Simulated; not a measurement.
All-electron atom: Rn in [Hg] 6p5 6d1 (not the ground configuration). Method: Dirac Kohn-Sham, exchange-only PBE, spin-unpolarised, spherical densities, point nucleus; open shells fill j = l - 1/2 first; computed with a radial shooting solver on a logarithmic mesh with Libxc functionals.

Normalised radial functions P(r) = r R(r) (large component), r in bohr:

```
   r/bohr * 5p3/2, o 5d3/2, + 6d3/2 (the largest magnitude, 1.25, reaches the edge; | marks zero, & curves that meet)
 0.001661                             &
 0.001981                             &
 0.002343                             &
 0.002794                             &
 0.003332                             &
 0.003973                             &*
 0.004738                             &*
 0.005604                             &*
 0.006683                             &*
 0.007969                             & *
 0.009502                             & *
  0.01124                             &  *
   0.0134                             &   *
  0.01598                             +o   *
  0.01906                             +o    *
  0.02273                             +o    *
  0.02688                             + o    *
  0.03206                             +  o    *
  0.03823                             +   o  *
  0.04558                             +    o*
  0.05436                             |+  * o
   0.0643                             |&     o
  0.07667                          *  |+      o
  0.09143                      *      |+       o
    0.109                   *         |+      o
     0.13                   *         |+    o
   0.1538                     *       + o
   0.1834                          o* +
   0.2187                     o      +|     *
   0.2607                 o          +|            *
   0.3109                o           +|              *
   0.3678                   o        +|           *
   0.4386                         o   +   *
    0.523                    *        |+   o
   0.6236         *                   | +           o
   0.7436   *                         | +                  o
   0.8797  *                          | +                     o
    1.049      *                      | +                    o
    1.251             *               +                  o
    1.492                    *       +|             o
    1.779                        * +  |        o
    2.104                         + * |    o
    2.509                        +   *| o
    2.992                       +     *o
    3.567                      +      &
     4.22                      +      &
    5.032                      +      &
        6                      +      &
    7.155                      +      &
    8.532                       +     &
    10.09                        +    &
    12.03                         +   &
    14.35                          +  &
    17.11                           + &
    20.41                           + &
    24.14                            +&
    28.78                             &
    34.32                             &
```

5p3/2: eigenvalue -122.47 eV, 3 radial nodes at r = 0.0679, 0.193, 0.463 bohr, <r> = 0.896 bohr, 90 % of the charge inside 1.28 bohr. 5d3/2: eigenvalue -52.213 eV, 2 radial nodes at r = 0.168, 0.473 bohr, <r> = 1.06 bohr, 90 % of the charge inside 1.56 bohr. 6d3/2: eigenvalue -0.415 eV, 3 radial nodes at r = 0.168, 0.463, 1.32 bohr, <r> = 8.14 bohr, 90 % of the charge inside 14.3 bohr.

The calculation behind this needed 0.21 s (wall time) on one thread of Arm Neoverse V2. The host was shared with other jobs.
